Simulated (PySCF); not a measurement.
[Ra(H2O)8]2+ at several levels of theory

Computed with PySCF 2.14.0 (density fitting, no spin-orbit coupling) at the geometry relaxed with B3LYP:

```xyz
25
[Ra(H2O)8]2+ (singlet; a saddle point, relaxed within its symmetry)
Ra    0.0000    0.0000    0.0000
O     2.3754   -0.0053    1.6829
H     2.5358   -0.5648    2.4588
H     3.1875    0.5177    1.5952
O     0.0053    2.3754    1.6829
H     0.5648    2.5358    2.4588
H    -0.5177    3.1875    1.5952
O    -2.3754    0.0053    1.6829
H    -2.5358    0.5648    2.4588
H    -3.1875   -0.5177    1.5952
O    -0.0053   -2.3754    1.6829
H    -0.5648   -2.5358    2.4588
H     0.5177   -3.1875    1.5952
O     2.3754    0.0053   -1.6829
H     3.1875   -0.5177   -1.5952
H     2.5358    0.5648   -2.4588
O    -0.0053    2.3754   -1.6829
H     0.5177    3.1875   -1.5952
H    -0.5648    2.5358   -2.4588
O    -2.3754   -0.0053   -1.6829
H    -3.1875    0.5177   -1.5952
H    -2.5358   -0.5648   -2.4588
O     0.0053   -2.3754   -1.6829
H    -0.5177   -3.1875   -1.5952
H     0.5648   -2.5358   -2.4588
```

```tsv
level	basis	state	HOMO (eV)	gap (eV)	charge on Ra1 (e)	dipole about the centre of mass (D)	largest force component (eV/Å)
B3LYP	Ra CRENBL with ECP78, O def2-SVP, H def2-SVP	singlet	-15.37	8.43	0.94	0.00	0.02
revPBE	the same	singlet	-13.74	6.37	0.85	0.00	0.36
PBE	the same	singlet	-13.77	6.33	0.81	0.00	0.43
BLYP	the same	singlet	-13.67	6.22	0.78	0.00	0.47
```

Charges are Mulliken's, which hang on the basis. The relaxation used the grid (50, 194), these runs (75, 302) or, all-electron (x2c bases, spin-free X2C Hamiltonian), (99, 590).

Problem. What does M06-L with Ra CRENBL with ECP78, O def2-SVP, H def2-SVP give here?

Solution. state singlet, HOMO (eV) -14.27, gap (eV) 7.54, charge on Ra1 (e) 1.12, dipole about the centre of mass (D) 0.00, largest force component (eV/Å) 0.15. Time: 40 s on 4 threads of Intel(R) Xeon(R) 6975P-C (Granite Rapids), with other jobs on the host, from an already converged density.

In the first row's basis the gap widens with exact exchange: 6.2 to 7.5 eV for BLYP, PBE, revPBE, M06-L (none); 8.4 eV for B3LYP (a fixed share).
